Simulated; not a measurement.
Reactions of C₂H₃FGe, SMILES `C#[C][GeH2][F]`.

Isolated molecules relaxed with PBE0-D4/def2-TZVP; ΔE leaves out vibrations. CCSD(T)/CBS is the MP2 limit (def2-TZVPP, def2-QZVPP) plus CCSD(T) − MP2 in def2-TZVPP, frozen cores. This one scheme is used for every species. Open shells (•) are unrestricted, without spin–orbit coupling. For Ge, Se outer-core shells are correlated without core-valence functions, which leaves a few kJ/mol of doubt a bond. Scalar relativity is left out up to krypton. Each species was taken in one conformer, which may not be the lowest.

(1) Order these by ΔE at CCSD(T)/CBS, lowest first. (An estimate is asked.)
A. `C#[C][GeH2][F]` + `N=CO` → `C#COC=N` + `[F][GeH3]`
B. `C#[C][GeH2][F]` + NH₃ → `[NH2][GeH2][F]` + acetylene
C. `C#[C][GeH2][F]` + acetylene → `C#[C][GeH2][C]#C` + H–F
D. `C#[C][GeH2][F]` + `[CH3]`• → `C#[C][GeH][F]`• + CH₄
E. `C#[C][GeH2][F]` + `C[SeH]` → `C[Se][GeH2][F]` + acetylene
F. `C#[C][GeH2][F]` + `CCl` → `C#[C][GeH2][CH2]Cl` + H–F
G. `C#[C][GeH2][F]` + `BO` → `B[O][GeH2][F]` + acetylene

Largest T1 diagnostic: 0.019, for `C#[C][GeH][F]`•.

Results:

(1) D (-85.9 kJ/mol), E (-47.4 kJ/mol), G (-18.2 kJ/mol), B (-3.6 kJ/mol), C (+35.5 kJ/mol), F (+69.0 kJ/mol), A (+137.7 kJ/mol).

Wall-clock times of runs on species here (2 to 10 atoms): PBE0-D4/def2-TZVPP single point (18 runs), 0.15 to 3.3 s each; PBE0-D4/def2-TZVP vibrational analysis (17 runs), 1.2 s to 2.1 min each. They ran on 2 to 4 threads of various AMD EPYC, Arm Neoverse and Intel Xeon processors (where recorded). Some hosts were shared, so the times are rough. The program was a development build.
